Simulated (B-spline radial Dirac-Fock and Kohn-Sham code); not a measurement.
Two-hole binding energies of Hs²⁺

System: hassium as Hs²⁺ in the configuration [Rn] 5f14 6d5 7s1 (predicted ground configuration).

Input of the calculation (task.json; shells as n, l, electrons):

```json
{"items": [{
  "Z": 108,
  "q": 2,
  "cfg": [[1, 0, 2], [2, 0, 2], [2, 1, 6], [3, 0, 2], [3, 1, 6], [3, 2, 10], [4, 0, 2], [4, 1, 6], [4, 2, 10], [4, 3, 14], [5, 0, 2], [5, 1, 6], [5, 2, 10], [5, 3, 14], [6, 0, 2], [6, 1, 6], [6, 2, 5], [7, 0, 1]],
  "A": 269,
  "rrms": 5.9666,
  "do": ["binding", "quiet", "double"]
}]}
```

Launch: `python xray_run.py task.json out`

Method: Dirac-Fock energy differences between relaxed states, corrected for Breit and QED terms. Computed with a B-spline atomic structure program. U is the two-hole binding energy less the two single-hole energies, the effective repulsion of the holes after relaxation. Each two-hole energy is an average over J within one jj subconfiguration.

```csv
holes,E(a) (eV),E(b) (eV),E(ab) (eV),U (eV)
1s⁻¹ 3p3/2⁻¹,173057.6,6726.7,179970.7,186.5
1s⁻¹ 3d3/2⁻¹,173057.6,5980.6,179219.3,181.1
2s⁻¹ 2p1/2⁻¹,34791.6,33733.9,68961.5,436.0
2p1/2⁻¹ 2p3/2⁻¹,33733.9,25016.4,59184.6,434.3
2s⁻¹ 3p1/2⁻¹,34791.6,8831.2,?,?
2p1/2⁻¹ 3p3/2⁻¹,33733.9,6726.7,40624.8,164.3
2p1/2⁻¹ 3d5/2⁻¹,33733.9,5608.0,39507.8,166.0
2p3/2⁻¹ 3s⁻¹,25016.4,9322.7,34507.7,168.6
2p3/2⁻¹ 3p1/2⁻¹,25016.4,8831.2,34034.9,187.3
2p3/2⁻¹ 3d5/2⁻¹,25016.4,5608.0,30782.8,158.4
3p1/2⁻¹ 3p3/2⁻¹,8831.2,6726.7,15671.6,113.8
4d3/2⁻²,1468.3,1468.3,2982.0,45.5
5p3/2⁻²,424.3,424.3,872.5,24.0
5d5/2⁻²,249.2,249.2,520.9,22.4
```

**Question.** Give the missing two-hole energy and U.

**Answer.** E(ab) = 43816.0 eV and U = 193.3 eV.

Run: 73 s of CPU time on 1 thread of Neoverse-V1 (shared host), peak memory 0.70 GiB.
